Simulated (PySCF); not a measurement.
Donors bound to Al(CH3)3. Gas-phase values, no solvent. One relaxed conformer stands for each flexible species; it need not be the lowest. Strings in code marks are SMILES.

These are PBE-D3(BJ)/def2-TZVP // PBE0-D3(BJ)/def2-SVP run with PySCF values and carry that method's errors. All candidates: neutral, multiplicity 1. Excitations are Tamm–Dancoff values on a coarser integration grid. The basis has no diffuse functions, so Rydberg states are missing or too high.

| Quantity | Result |
|---|---|
| LUMO | -1.72 eV |
| HOMO | -5.30 eV |
| S1 excitation (TDA) | 3.58 eV |

Problem. Name which member has these values.
A) [Al(CH3)3(NCH)]
B) [Al(CH3)3(CH3CN)]
C) [Al(CH3)3(N(CH3)3)]
D) [Al(CH3)3(NH3)]

Solution. B, [Al(CH3)3(CH3CN)]. The others give [Al(CH3)3(NCH)]: -2.35 eV, -5.56 eV, 3.21 eV; [Al(CH3)3(NH3)]: -0.94 eV, -5.50 eV, 4.59 eV; [Al(CH3)3(N(CH3)3)]: -0.18 eV, -5.51 eV, 5.36 eV
